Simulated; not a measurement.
## Molecular dynamics of CH$_{11}$NOSi$_{2}$

Input:

```yaml
crystal:
  periodic: [false, false, false]
  atoms:
    - { symbol: Si, position_ang: [0.4089, 0.6801, 0.6518] }
    - { symbol: "N", position_ang: [1.3245, -1.1903, 0.2304] }
    - { symbol: O, position_ang: [-0.3264, 0.7097, -0.795] }
    - { symbol: Si, position_ang: [-0.54, 1.063, -2.3448] }
    - { symbol: H, position_ang: [1.7629, 1.2459, 0.6358] }
    - { symbol: H, position_ang: [-0.2932, 1.7568, 1.3892] }
    - { symbol: H, position_ang: [0.2088, -1.3288, 0.9577] }
    - { symbol: C, position_ang: [-0.8238, -0.7648, 1.7147] }
    - { symbol: H, position_ang: [1.3433, -1.5169, -0.7244] }
    - { symbol: H, position_ang: [2.1963, -1.4286, 0.6843] }
    - { symbol: H, position_ang: [-1.1352, 2.3958, -2.4344] }
    - { symbol: H, position_ang: [0.7466, 1.0254, -3.042] }
    - { symbol: H, position_ang: [-1.4387, 0.0194, -2.8412] }
    - { symbol: H, position_ang: [-1.7326, -0.175, 1.6157] }
    - { symbol: H, position_ang: [-1.1967, -1.7879, 1.5512] }
    - { symbol: H, position_ang: [-0.5045, -0.7037, 2.751] }
magnetization:
  spin_polarized: true
basis:
  gaussian: { orbitals: STO-3G }
hamiltonian:
  xc: r2scan
  dispersion: d4
md:
  timestep: 0.5
  n_steps: 87
  ensemble: nve
  temperature: 1000.0
  initial_velocities: maxwell_boltzmann
  seed: 874605
```

Run as:

```bash
$ dft run input.yaml --threads 1 --pin off --max-ram 2048MiB --backend cpu --events-out ev --progress --plain --runs-dir out
```

It starts from a rough guess of a transition structure, not a stationary point.

Output, in part (step lines, the closing report, with atoms numbered from 0):

```
md step     0: t =     0.00 fs  T =  1000.0 K  F+E_penalty+E_count = -20258.63072018 eV  E_kin = 1.809640 eV  conserved = -20256.82108019 eV  (26 SCF iters)
[... lines left out ...]
Total energy: -20260.51884429 eV, -744.5603344547 hartree
Atom 0 at    -0.022464     0.972663     0.652431 Å, force    -0.183260    -3.378884     2.395589 eV/Å
Atom 1 at     1.614018    -1.878857    -0.162155 Å, force    -1.267342     6.309308    -2.265040 eV/Å
Atom 2 at    -0.840802     0.504371    -0.749014 Å, force    -0.274974     0.524477    -0.948886 eV/Å
Atom 3 at    -0.239505     1.068338    -2.260654 Å, force    -0.806055     1.098061     0.456372 eV/Å
Atom 4 at     1.435285     0.836179     0.407363 Å, force    -0.593469     0.629197     0.316014 eV/Å
Atom 5 at    -0.421214     2.188875     1.296253 Å, force     0.065857     0.879786    -0.340425 eV/Å
Atom 6 at     2.408880    -2.375698    -0.541828 Å, force     2.535168    -2.235532    -1.158173 eV/Å
Atom 7 at    -0.571253    -0.422467     2.060029 Å, force     0.695494     0.315155    -0.235430 eV/Å
Atom 8 at     1.302015    -1.396533    -1.229486 Å, force     0.610105    -1.836899     3.528611 eV/Å
Atom 9 at     2.246848    -0.933788     0.099418 Å, force    -1.762749    -2.471006    -0.148956 eV/Å
Atom 10 at    -0.118884     2.522986    -2.452785 Å, force    -0.027636    -0.349600     0.511879 eV/Å
Atom 11 at     1.046560     0.551189    -2.529521 Å, force     1.007236    -0.525330    -0.145880 eV/Å
Atom 12 at    -1.133000     0.685422    -3.313154 Å, force    -0.309054    -0.473252    -0.038279 eV/Å
Atom 13 at    -0.875959     0.038500     3.069293 Å, force     0.801348    -0.414349    -1.642032 eV/Å
Atom 14 at    -1.484600    -1.029737     1.747247 Å, force     1.439207     0.694586     0.035313 eV/Å
Atom 15 at     0.329586    -1.137198     2.238201 Å, force    -1.929875     1.234281    -0.320676 eV/Å
Dipole moment:     0.372108     0.298568    -0.271981 e Å
```

The steps, from the saved trajectory:

| time (fs) | T (K) | potential energy less start (eV) | conserved less start (meV/atom) |
| --- | --- | --- | --- |
| 0 | 1000 | 0.000 | 0.00 |
| 1 | 1065 | -0.114 | 0.20 |
| 2 | 1112 | -0.196 | 0.43 |
| 3 | 1242 | -0.438 | 0.06 |
| 4 | 1311 | -0.571 | -0.47 |
| 5 | 1285 | -0.500 | 0.99 |
| 6 | 1614 | -1.125 | -0.89 |
| 7 | 1680 | -1.242 | -0.74 |
| 8 | 1419 | -0.750 | 0.56 |
| 9 | 1362 | -0.653 | 0.19 |
| 10 | 1405 | -0.733 | -0.05 |
| 11 | 1407 | -0.733 | 0.25 |
| 12 | 1477 | -0.858 | 0.31 |
| 13 | 1632 | -1.145 | -0.15 |
| 14 | 1675 | -1.228 | -0.40 |
| 15 | 1582 | -1.046 | 0.52 |
| 16 | 1691 | -1.254 | -0.23 |
| 17 | 1764 | -1.388 | -0.32 |
| 18 | 1722 | -1.302 | 0.31 |
| 19 | 1762 | -1.384 | -0.27 |
| 20 | 1676 | -1.226 | -0.17 |
| 21 | 1477 | -0.858 | 0.37 |
| 22 | 1405 | -0.725 | 0.42 |
| 23 | 1498 | -0.899 | 0.08 |
| 24 | 1624 | -1.129 | 0.03 |
| 25 | 1780 | -1.412 | -0.08 |
| 26 | 1861 | -1.575 | -0.99 |
| 27 | 1643 | -1.154 | 0.54 |
| 28 | 1697 | -1.257 | 0.27 |
| 29 | 1947 | -1.726 | -0.72 |
| 30 | 1918 | -1.662 | -0.06 |
| 31 | 1799 | -1.440 | 0.40 |
| 32 | 1812 | -1.466 | 0.28 |
| 33 | 1931 | -1.681 | 0.24 |
| 34 | 2116 | -2.020 | 0.01 |
| 35 | 2218 | -2.216 | -0.73 |
| 36 | 1984 | -1.782 | -0.11 |
| 37 | 1755 | -1.352 | 0.90 |
| 38 | 1931 | -1.690 | -0.28 |
| 39 | 2036 | -1.885 | -0.63 |
| 40 | 1836 | -1.509 | 0.18 |
| 41 | 1654 | -1.175 | 0.55 |
| 42 | 1689 | -1.241 | 0.40 |
| 43 | 1897 | -1.618 | 0.31 |

All steps were run. The conserved energy stayed within 1.4 meV per atom of its start (net change 0.19 meV per atom), so there is no drift, though single steps change it by up to 21 meV in the whole system, a sign of fast motions only just resolved. The kinetic energy rose, since the run started high on the potential surface and went downhill. It ends in pieces (CH8OSi2 + H3N), so much of that is their flight and rotation, not heat. A run of 0.043 ps of so small a system gives no equilibrium averages. The orbitals were unrestricted but ended closed-shell. Limits of this set-up: minimal basis.

The planned step would form Si1–C8, N2–H7 and break Si1–N2, H7–C8. These pairs go: Si1–C8 2.18 → 2.06 Å, N2–H7 1.34 → 1.01 Å, Si1–N2 2.12 → 3.39 Å, H7–C8 1.40 → 4.41 Å. In the last frame they stand as after the step (other bonds may differ from the relaxed reactants and products). It ends as CH8OSi2 + H3N. Pairs count as bonded within 1.25 times the sum of covalent radii (0.12 Å more for H–H).

Last frame:

```xyz
16
Properties=species:S:1:pos:R:3
Si -0.022 0.973 0.652
N 1.614 -1.879 -0.162
O -0.841 0.504 -0.749
Si -0.239 1.068 -2.261
H 1.435 0.836 0.407
H -0.421 2.189 1.296
H 2.409 -2.376 -0.542
C -0.571 -0.422 2.060
H 1.302 -1.397 -1.230
H 2.247 -0.934 0.099
H -0.119 2.523 -2.453
H 1.047 0.551 -2.530
H -1.133 0.685 -3.313
H -0.876 0.038 3.069
H -1.485 -1.030 1.747
H 0.330 -1.137 2.238
```

The run took 12 min on 1 thread of Arm Neoverse V2, on a shared host, peak memory 0.2 GiB.
